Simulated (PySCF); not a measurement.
H6Al2O4, charge +2, singlet, at the geometry of the source list (a state made from the parent by changing its charge); PySCF with CAMB3LYP/STO-3G.

PySCF was given this input:
```python
from pyscf import gto, scf, dft

mol = gto.M(
    atom='''
Al    1.266300   -0.061900   -0.022200
Al   -1.271500    0.060800    0.027000
H    -0.057300    1.227500    0.023900
O     2.015800   -0.002900    1.430800
H     2.377700    0.039300    2.300900
O     1.953600    0.017400   -1.505100
H     2.259000    0.035900   -2.398000
H     0.053000   -1.223800   -0.006600
O    -1.977700   -0.035400    1.499800
H    -2.267600   -0.076500    2.397300
O    -2.010000    0.016000   -1.432300
H    -2.341300    0.003600   -2.315500
''',
    basis='sto-3g',
    charge=2,
    spin=0,
    verbose=5,
)

mf = dft.RKS(mol)
mf.xc = 'camb3lyp'
mf.kernel()
```

It wrote (shortened):

```
PySCF version 2.14.0

[INPUT] verbose = 5
[INPUT] max_memory = 4000
[INPUT] num. atoms = 12
[INPUT] num. electrons = 62
[INPUT] charge = 2
[INPUT] spin (= nelec alpha-beta = 2S) = 0
[INPUT] symmetry False subgroup None
[INPUT] Mole.unit = angstrom
[INPUT] Symbol           X                Y                Z      unit          X                Y                Z       unit  Magmom
[...]
[INPUT] ---------------- BASIS SET ----------------
[INPUT] l, kappa, [nprim/nctr], expnt,             c_1 c_2 ...
[INPUT] H
[...]
                                0.62391373        0.53532814
                                0.1688554         0.44463454
[INPUT] O
[...]
                                23.808861         0.53532814
                                6.4436083         0.44463454
[...]
                                1.1695961         0.39951283
                                0.380389          0.70011547
[...]
                                1.1695961         0.60768372
                                0.380389          0.39195739
[INPUT] Al
[...]
                                64.01186067       0.5353281423
                                17.32410761       0.4446345422
[...]
                                4.391813233       0.3995128261
                                1.42835397        0.7001154689
[...]
                                0.3893265318      0.2255954336
                                0.1523797659      0.900398426
[...]
                                4.391813233       0.6076837186
                                1.42835397        0.3919573931
[...]
                                0.3893265318      0.5951670053
                                0.1523797659      0.462001012

nuclear repulsion = 361.32857280772
number of shells = 28
number of NR pGTOs = 132
number of NR cGTOs = 44
basis = sto-3g
ecp = {}

******** <class 'pyscf.dft.rks.RKS'> ********
method = RKS
initial guess = minao
damping factor = 0
level_shift factor = 0
DIIS = <class 'pyscf.scf.diis.CDIIS'>
diis_start_cycle = 1
diis_space = 8
diis_damp = 0
SCF conv_tol = 1e-09
SCF conv_tol_grad = None
SCF max_cycles = 50
direct_scf = True
direct_scf_tol = 1e-13
XC library pyscf.dft.libxc version 7.1.2
    S. Lehtola, C. Steigemann, M. J. T. Oliveira, and M. A. L. Marques,  SoftwareX 7, 1–5 (2018)
XC functionals = camb3lyp
    T. Yanai, D. P. Tew, and N. C. Handy,  Chem. Phys. Lett. 393, 51 (2004)
radial grids:
    Treutler-Ahlrichs [JCP 102, 346 (1995); DOI:10.1063/1.469408] (M4) radial grids

[...]
 -6.56940989e-01 -6.12904494e-01 -6.10608549e-01 -5.35604592e-01
 -2.12880373e-01 -1.24025969e-01 -9.14252994e-02 -5.85906646e-03
  1.57556143e-02  4.72752031e-02  5.36687169e-02  1.07569312e-01
  1.95918551e-01  2.14028092e-01  2.18270201e-01  3.43731967e-01]
nelec by numeric integration = 61.999992124912396
E1 = -1778.3127300470724  E2 = 638.5656006423337  Ecoul = 711.912215283841  Exc = -73.34661464150726
cycle= 41 E= -778.418556597019  delta_E= -2.91e-09  |g|= 1.11e-05  |ddm|= 0.00151
[...]
  mo_energy =
[-5.59706415e+01 -5.59705655e+01 -1.93524149e+01 -1.93520464e+01
 -1.93517718e+01 -1.93515210e+01 -4.50361774e+00 -4.50305027e+00
 -2.99283520e+00 -2.99203566e+00 -2.99170244e+00 -2.99012107e+00
 -2.98960321e+00 -2.98923497e+00 -1.39211681e+00 -1.39116747e+00
 -1.38196511e+00 -1.38177401e+00 -9.75465496e-01 -9.49091350e-01
 -9.08409771e-01 -9.05590229e-01 -8.35296509e-01 -7.37876853e-01
 -6.77829247e-01 -6.73327461e-01 -6.61607273e-01 -6.58273040e-01
 -6.56940658e-01 -6.12904719e-01 -6.10607467e-01 -5.35602955e-01
 -2.12880534e-01 -1.24026286e-01 -9.14252240e-02 -5.85903283e-03
  1.57547997e-02  4.72750993e-02  5.36690227e-02  1.07568844e-01
  1.95919020e-01  2.14028372e-01  2.18270582e-01  3.43732017e-01]
nelec by numeric integration = 61.99999212508012
E1 = -1778.3127268732562  E2 = 638.5655974679477  Ecoul = 711.9122115400197  Exc = -73.34661407207204
cycle= 42 E= -778.418556597589  delta_E= -5.7e-10  |g|= 1.07e-05  |ddm|= 0.000446
[...]
  mo_energy =
[-5.59706404e+01 -5.59705657e+01 -1.93524147e+01 -1.93520462e+01
 -1.93517658e+01 -1.93515299e+01 -4.50361735e+00 -4.50305009e+00
 -2.99283482e+00 -2.99203536e+00 -2.99170223e+00 -2.99012080e+00
 -2.98960276e+00 -2.98923483e+00 -1.39211655e+00 -1.39116828e+00
 -1.38196291e+00 -1.38177668e+00 -9.75465604e-01 -9.49091498e-01
 -9.08410343e-01 -9.05590022e-01 -8.35296486e-01 -7.37876804e-01
 -6.77829697e-01 -6.73327658e-01 -6.61607229e-01 -6.58273592e-01
 -6.56940918e-01 -6.12904751e-01 -6.10607849e-01 -5.35603295e-01
 -2.12880518e-01 -1.24026241e-01 -9.14252535e-02 -5.85910309e-03
  1.57549356e-02  4.72751372e-02  5.36689163e-02  1.07568903e-01
  1.95918568e-01  2.14028542e-01  2.18270495e-01  3.43731918e-01]
nelec by numeric integration = 61.999992125087665
E1 = -1778.3127295497816  E2 = 638.5656001451925  Ecoul = 711.9122148323091  Exc = -73.34661468711661
Extra cycle  E= -778.418556596869  delta_E= 7.19e-10  |g|= 5.28e-05  |ddm|= 0.000113
converged SCF energy = -778.418556596869
```
